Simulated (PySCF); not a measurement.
Ligand series L-Cu-X. All species are isolated molecules in the gas phase. One relaxed conformer stands for each flexible species; it need not be the lowest. Multiplicities are imposed; where one is given, others were not computed.

Calculation: PySCF 2.14.0 with PBE-D3(BJ)/def2-TZVP // TPSS-D3(BJ)/def2-SVP. 

```json
[
 {"species": "L = NH3, X = F ([Cu(NH3)(F)])", "charge on the central atom (Mulliken) (e)": "0.29", "LUMO (eV)": "-1.59", "coordination number": "2", "HOMO (eV)": "-4.88"},
 {"species": "L = NH3, X = Cl ([Cu(NH3)(Cl)])", "charge on the central atom (Mulliken) (e)": "0.19", "LUMO (eV)": "-1.69", "coordination number": "2", "HOMO (eV)": "-5.03"},
 {"species": "L = NH3, X = OH ([Cu(NH3)(OH)])", "charge on the central atom (Mulliken) (e)": "[?]", "LUMO (eV)": "-1.40", "coordination number": "[?]", "HOMO (eV)": "-4.04"},
 {"species": "L = H2O, X = Cl", "charge on the central atom (Mulliken) (e)": "0.20", "LUMO (eV)": "[?]", "coordination number": "[?]", "HOMO (eV)": "-5.16"},
 {"species": "L = H2O, X = CH3", "charge on the central atom (Mulliken) (e)": "-0.04", "LUMO (eV)": "[?]", "coordination number": "2", "HOMO (eV)": "[?]"},
 {"species": "L = H2O, X = CN", "charge on the central atom (Mulliken) (e)": "0.10", "LUMO (eV)": "-2.46", "coordination number": "[?]", "HOMO (eV)": "-5.99"},
 {"species": "L = C2H4, X = CH3 ([Cu(C2H4)(CH3)])", "charge on the central atom (Mulliken) (e)": "-0.09", "LUMO (eV)": "[?]", "coordination number": "3", "HOMO (eV)": "-5.02"},
 {"species": "L = C2H4, X = OH ([Cu(C2H4)(OH)])", "charge on the central atom (Mulliken) (e)": "0.18", "LUMO (eV)": "-2.50", "coordination number": "3", "HOMO (eV)": "-5.59"}
]
```

Question: Some entries are withheld; supply them.

Answer: 
- L = NH3, X = OH ([Cu(NH3)(OH)]), charge on the central atom (Mulliken) (e): 0.09
- L = NH3, X = OH ([Cu(NH3)(OH)]), coordination number: 2
- L = H2O, X = Cl, LUMO (eV): -2.30
- L = H2O, X = Cl, coordination number: 2
- L = H2O, X = CH3, LUMO (eV): -1.65
- L = H2O, X = CH3, HOMO (eV): -4.63
- L = H2O, X = CN, coordination number: 2
- L = C2H4, X = CH3 ([Cu(C2H4)(CH3)]), LUMO (eV): -2.54
